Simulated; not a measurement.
C2H7NZn can be A, `C[N](C)[ZnH]`, or B, `C[CH2][Zn][NH2]`.

Calculated with an electronic-structure code (gas phase, PBE0-D4/def2-TZVP geometries, no zero-point term in ΔE). CCSD(T)/CBS adds triple-zeta CCSD(T) − MP2 to the extrapolated MP2 energy (def2 sets, frozen cores). Functionals use def2-TZVPP. B3LYP here is the variant with VWN-RPA as its local correlation; programs differ in this. Scalar relativity is left out up to krypton. Each species was taken in one conformer, which may not be the lowest.

Task: Which is lower in electronic energy at CCSD(T)/CBS, and by how much? (Estimate.)

Result: the program gave: B, by 90.6 kJ/mol.

Task: Give E(B) − E(A) in kJ/mol with PBE0-D4, CCSD(T)/def2-SVP, B3LYP-D4, LDA (SPW92), CCSD(T)/def2-TZVPP, HF/def2-TZVPP, B2PLYP. (Estimate.)

Result: the program gave: PBE0-D4 -80.4, CCSD(T)/def2-SVP -57.9, B3LYP-D4 -76.5, LDA (SPW92) -73.0, CCSD(T)/def2-TZVPP -83.3, HF/def2-TZVPP -71.6, B2PLYP -84.4. None reverses the order clearly.

Task: Does the order hold for the free energy at 298.15 K (harmonic terms from PBE0-D4)? (An estimate is asked.)

Result: the program gave: Yes: G(B) − G(A) = -91.9 kJ/mol, for one conformer each. Modes under 60 cm⁻¹, often nearly free rotors, make the harmonic entropy too high.

Largest T1 diagnostic: 0.015.

From BLYP to BHLYP (50 % exact exchange), in def2-TZVPP and without D4, E(B) − E(A) moves by +3.5 kJ/mol. Leaving LDA and LC-ωPBE aside and taking each functional with its dispersion term where it has one, the values, not all of them listed here, spread over 11.8 kJ/mol, from PBE-QIDH to revPBE-D4. LDA lies +10.4 kJ/mol from PBE without D4.

Wall times of runs on species here (11 atoms): revPBE-D4/def2-TZVPP single point (2 runs), 1.9 to 2.4 s each; PBE-D4/def2-TZVPP single point (2 runs), 2.3 to 2.9 s each; B3LYP-D4/def2-TZVPP single point (2 runs), 4.1 to 6 s each; PBE0-D4/def2-TZVP vibrational analysis (2 runs), 2 to 2.7 min each. They ran on 4 threads of Arm Neoverse V1 or Arm Neoverse V2. The hosts were shared with other jobs. The program was a development build.
